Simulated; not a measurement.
Reactions of `BCCBC`.

Calculated with an electronic-structure code (gas phase, PBE0-D4/def2-TZVP geometries, no zero-point term in ΔE). CCSD(T)/CBS adds triple-zeta CCSD(T) − MP2 to the extrapolated MP2 energy (def2 sets, frozen cores). This one scheme is used for every species. Elements past krypton have def2 core potentials. For Ge, I, Sb outer-core shells are correlated without core-valence functions, which leaves a few kJ/mol of doubt a bond. Scalar relativity is left out up to krypton. Each species was taken in one conformer, which may not be the lowest.

Question: Order these by ΔE at CCSD(T)/CBS, lowest first. (Estimate.)
A. `BCCBC` + `N[SiH2][SiH2]Cl` → `CB[SiH2][SiH2]Cl` + `BCCN`
B. `BCCBC` + `[OH][SbH][OH]` → `BCCBO` + `[CH3][SbH][OH]`
C. `BCCBC` + HI → `BCCI` + `BC`
D. `BCCBC` + `[GeH3][I]` → `BCCB` + `[CH3][GeH2][I]`
E. `BCCBC` + `CN1CN=C1O` → `BC1=NCN1C` + `CBCCO`
F. `BCCBC` + `C[O][ZnH]` → `CBOC` + `BC[CH2][ZnH]`
G. `BCCBC` + H₂ → `CBCC` + BH₃
H. `BCCBC` + NH₃ → `BCCN` + `BC`

Answer: B (-94.6 kJ/mol), F (-81.7 kJ/mol), G (-15.9 kJ/mol), D (-5.9 kJ/mol), C (+35.8 kJ/mol), E (+47.3 kJ/mol), H (+78.8 kJ/mol), A (+123.1 kJ/mol).

Largest T1 diagnostic: 0.017, for `C[O][ZnH]`.

Wall-clock times of runs on species here (2 to 15 atoms): PBE0-D4/def2-TZVP relaxation (23 runs), 0.15 s to 1.8 min each; PBE0-D4/def2-TZVP vibrational analysis (19 runs), 0.15 s to 4 min each. They ran on 2 to 4 threads of various AMD EPYC, Arm Neoverse and Intel Xeon processors (where recorded). Some hosts were shared, and the program was a development build.
